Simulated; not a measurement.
The numbers below are computed, except where a source is named.
Problem. Valence configurations of No3+ (all share [Rn]). Code: a radial shooting solver on a logarithmic mesh with Libxc functionals. Model: Dirac Kohn-Sham, PBE, spin-unpolarised, spherical densities, finite nucleus; open shells are shared between the two j in proportion to 2j + 1; Fermi nuclear charge, rms radius 5.9 fm (estimated from 0.836 A^(1/3) + 0.57 fm). Order these by energy: 5f12.5 7p0.5; 5f11 7p2; 5f11 7s2; 5f11 6d2; 5f11 6d1 7p1; 5f12 7p1; 5f12 7s1; 5f13; 5f12 6d1; 5f12.5 6d0.5.

Solution. From the lowest, in eV above it: 5f13 0.000; 5f12.5 6d0.5 6.764; 5f12.5 7p0.5 9.973; 5f12 7s1 13.631; 5f12 6d1 14.382; 5f12 7p1 21.562; 5f11 6d2 32.274; 5f11 7s2 32.581; 5f11 6d1 7p1 40.539; 5f11 7p2 49.839. NIST lists [Rn] 5f13 as the ground configuration; this level of theory agrees among the configurations tried. The energies are those of spherical spin-averaged densities, not of single terms.

Run times: 10 timed runs behind this needed 0.13 to 0.15 s of wall time each (median 0.14 s), on one thread (processor not recorded).
